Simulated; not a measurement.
Fm LIII, configuration [Kr] 4d9.75 4f2.25 (fractional occupations, a model configuration). All-electron calculation, scalar-relativistic Kohn-Sham, BLYP, spin-polarised, spherical densities, finite nucleus; open shells are filled with parallel spins first (spin-orbit coupling, left out, can overturn this in heavy ions); Fermi nuclear charge, rms radius 5.89 fm (estimated from 0.836 A^(1/3) + 0.57 fm). Program: a radial shooting solver on a logarithmic mesh with Libxc functionals.

Normalised radial functions P(r) = r R(r), r in bohr:

```
   r/bohr * 4f up, o 4f down (the largest magnitude, 2.11, reaches the edge; | marks zero, & curves that meet)
0.0005648 &
0.0007179 &
0.0009127 &
 0.001151 &
 0.001463 &
  0.00186 &
 0.002365 &
 0.003006 &
 0.003791 &
 0.004819 &
 0.006127 &
 0.007788 &
 0.009901 &
  0.01249 &
  0.01587 &
  0.02018 &
  0.02565 |&
  0.03261 |&
  0.04113 | &
  0.05228 |    &
  0.06646 |        &
  0.08449 |               &
   0.1074 |                         &
   0.1365 |                                     &
   0.1722 |                                                &
   0.2189 |                                                      &
   0.2783 |                                                  &
   0.3538 |                                     &
   0.4497 |                    &
   0.5672 |       &
    0.721 | &
   0.9166 &
```

4f up: eigenvalue -2852.1 eV, 0 radial nodes, <r> = 0.263 bohr, 90 % of the charge inside 0.390 bohr. 4f down (empty): eigenvalue -2844.3 eV, 0 radial nodes, <r> = 0.263 bohr, 90 % of the charge inside 0.391 bohr.

Timing: the calculation behind this needed 0.23 s (wall time) on one thread (processor not recorded).
